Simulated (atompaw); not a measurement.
## PBE PAW (atompaw) dataset for ruthenium (Ru), scalar-relativistic all-electron reference.

atompaw 4.2.0.5 input, output lines left out:

```
Ru 44
GGA-PBE scalarrelativistic loggrid 1500 logderivrange -6 5 276
5 5 4 0 0 0
5 0 0.5
5 1 0
4 2 7
0 0 0
c
c
c
c
v
c
c
v
v
c
v
2
2.60 2.30 2.40 2.60
y
-0.15
n
n
y
0.95
n
bloechl sinc
bessel
```

(1) Does this generation succeed?

## Answers

(1) No. atompaw 4.2.0.5 stopped with "atompaw: The overlap operator has at least one negative eigenvalue!": the overlap operator built from these waves and projectors is not positive definite.

Time and hardware: the atompaw run behind this lasted 3 s of wall time on one thread (processor not recorded).
